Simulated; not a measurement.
One change: `P[SiH2][AlH][Cl]` becomes `O[SiH2][AlH][Cl]`.

PBE0-D4/def2-TZVP geometries, multiplicity 1. Each molecule was computed in one conformer, which needn't be the lowest.

```tsv
property	`P[SiH2][AlH][Cl]`
zero-point energy (PBE0-D4/def2-TZVP) / kJ/mol	113.6
HOMO energy (PBE/def2-TZVPP) / eV	-6.13
size of the dipole moment (B3LYP/def2-TZVPP) / D	1.17
HOMO energy (ωB97M-V/def2-TZVPP) / eV	-9.06
HOMO–LUMO gap (PBE0/def2-TZVPP) / eV	5.09
HOMO–LUMO gap (B3LYP/def2-TZVPP) / eV	4.74
```

Problem. Give the same properties after the change, and the shifts. (Estimate.)

Solution. The calculation gave: 
```
                                        property  `O[SiH2][AlH][Cl]`  shift
  zero-point energy (PBE0-D4/def2-TZVP) / kJ/mol               103.6   -10.0
               HOMO energy (PBE/def2-TZVPP) / eV               -6.46  -0.33
size of the dipole moment (B3LYP/def2-TZVPP) / D                1.19   0.02
           HOMO energy (ωB97M-V/def2-TZVPP) / eV               -9.60  -0.54
            HOMO–LUMO gap (PBE0/def2-TZVPP) / eV                5.54   0.45
           HOMO–LUMO gap (B3LYP/def2-TZVPP) / eV                5.19   0.45
```

The zero-point energy changes by -10.0 kJ/mol with -3 modes. Dipoles are sizes alone; their direction can turn.

B3LYP here is the variant with VWN-RPA as its local correlation; programs differ in this.

Wall-clock times of runs on species here (8 to 9 atoms): PBE0-D4/def2-TZVPP single point (2 runs), 3.3 to 4 s each; B97M-V/def2-TZVPP single point (2 runs), 5 to 12 s each; PBE0-D4/def2-TZVP relaxation (2 runs), 31 to 84 s each; PBE0-D4/def2-TZVP vibrational analysis (2 runs), 72 s to 2.4 min each. They ran on 2 threads of AMD EPYC 9B45 or Arm Neoverse V1. The hosts were shared, and the program was a development build.
